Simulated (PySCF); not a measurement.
Two species compared at the same levels of theory.

First species: C6H8OSSi.
Structure used (PBE0-D3(BJ)/def2-SVP), in Å, numbered top down from 1:
```
atom  x, y, z in Å
Si1    3.3311    0.5235    0.0380
O2     1.8532   -0.1456   -0.3978
C3     1.6324   -1.2634   -1.1180
C4     0.3881   -1.6774   -1.4109
C5    -0.8503   -1.0376   -1.0297
C6    -2.1236   -1.4763   -1.3419
C7    -3.1483   -0.6404   -0.8308
C8    -2.6479    0.4289   -0.1335
S9    -0.9315    0.4248   -0.0926
H10    4.1084   -0.4471    0.8647
H11    4.1182    0.8629   -1.1847
H12    3.0019    1.7433    0.8163
H13    2.5115   -1.8241   -1.4582
H14    0.2953   -2.5929   -1.9993
H15   -2.3015   -2.3805   -1.9265
H16   -4.2145   -0.8213   -0.9730
H17   -3.2031    1.2241    0.3626
```

Second species: Ge2H7N.
Cartesian coordinates in Å at the PBE0-D3(BJ)/def2-SVP level; atoms count from 1:
```
atom  x, y, z in Å
Ge1    1.6071    0.2274    0.2535
N2     0.0996   -0.4410   -0.5503
Ge3   -1.6345   -0.1231   -0.0422
H4     2.7869   -0.7065   -0.0794
H5     1.9640    1.6598   -0.2120
H6     1.3281    0.2462    1.7664
H7     0.2163   -0.7108   -1.5228
H8    -2.5089   -1.2868   -0.5483
H9    -2.2017    1.2025   -0.6050
H10   -1.6392   -0.0584    1.4950
```

Levels: B3LYP/def2-SVPD for dipole moment, HOMO energy, LUMO energy, HOMO–LUMO gap, static isotropic polarisability and electronic spatial extent ⟨r²⟩ about the centre of nuclear charge; TDDFT B3LYP/def2-SVPD for lowest singlet excitation; TDA B3LYP/def2-SVPD for lowest triplet excitation (Tamm–Dancoff); ΔSCF B3LYP/def2-SVPD for vertical ionisation energy; PBE0-D3(BJ)/def2-SVP for rotational constant A and rotational constant C. Geometries: PBE0-D3(BJ)/def2-SVP. All species are isolated and taken at one optimised geometry, non-relativistic unless stated. Electronic properties by PySCF.

The conformers computed, where there is a choice (atom-mapped SMILES and torsion angles):
- `[SiH3:1][O:2]/[CH:3]=[CH:4]\[c:5]1[cH:6][cH:7][cH:8][s:9]1`: Si1–O2–C3–C4 -179°, C3–C4–C5–C6 180°

```json
{"property": "dipole moment", "column X": "1.32 D", "column Y": "0.60 D"}
{"property": "HOMO energy", "column X": "-5.64 eV", "column Y": "-6.84 eV"}
{"property": "LUMO energy", "column X": "-1.07 eV", "column Y": "-0.36 eV"}
{"property": "HOMO–LUMO gap", "column X": "4.57 eV", "column Y": "6.48 eV"}
{"property": "lowest singlet excitation", "column X": "4.41 eV", "column Y": "5.41 eV"}
{"property": "lowest triplet excitation (Tamm–Dancoff)", "column X": "2.79 eV", "column Y": "5.04 eV"}
{"property": "static isotropic polarisability", "column X": "128.5 au", "column Y": "72.5 au"}
{"property": "vertical ionisation energy", "column X": "7.47 eV", "column Y": "8.99 eV"}
{"property": "electronic spatial extent ⟨r²⟩ about the centre of nuclear charge", "column X": "2038 bohr²", "column Y": "882 bohr²"}
{"property": "rotational constant A", "column X": "3.147 GHz", "column Y": "21.223 GHz"}
{"property": "rotational constant C", "column X": "0.535 GHz", "column Y": "1.145 GHz"}
```

Problem. Which column belongs to which species?

Solution. Column X is the first species and column Y the second. The first has 17 atoms and 82 electrons, the second 10 and 78.

Problem. How does each property change from the first species to the second?

Solution. dipole moment -0.72 D; HOMO energy -1.20 eV; LUMO energy +0.71 eV; HOMO–LUMO gap +1.91 eV; lowest singlet excitation +1.00 eV; lowest triplet excitation (Tamm–Dancoff) +2.25 eV; static isotropic polarisability -56.0 au; vertical ionisation energy +1.52 eV; electronic spatial extent ⟨r²⟩ about the centre of nuclear charge -1156 bohr²; rotational constant A +18.076 GHz; rotational constant C +0.610 GHz.

On the first: No computed singlet falls in the visible range (750 to 380 nm, 1.65 to 3.26 eV); S1 lies 1.15 eV above its blue end. The vertical singlet–triplet gap S1 − T1 is 1.62 eV (TDDFT singlet less Tamm–Dancoff triplet; S1: HOMO→LUMO, weight 0.96; T1: HOMO→LUMO, weight 0.96).

On the second: The vertical singlet–triplet gap S1 − T1 is 0.37 eV (TDDFT singlet less Tamm–Dancoff triplet; S1: HOMO→LUMO, weight 0.99; T1: HOMO→LUMO, weight 0.90). Relativistic effects, spin–orbit coupling among them, are left out although an element past zinc is present.

Wall time of the runs with 10 to 17 atoms in the input: TDDFT B3LYP/def2-SVPD (2 runs), 23 s to 3 min each; PBE0-D3(BJ)/def2-SVP geometry optimisation (2 runs), 63 s to 3.2 min each. They ran on one thread of Arm Neoverse V1 (where recorded). This isn't a like-for-like benchmark. Some hosts were shared with other jobs, which can slow a run.
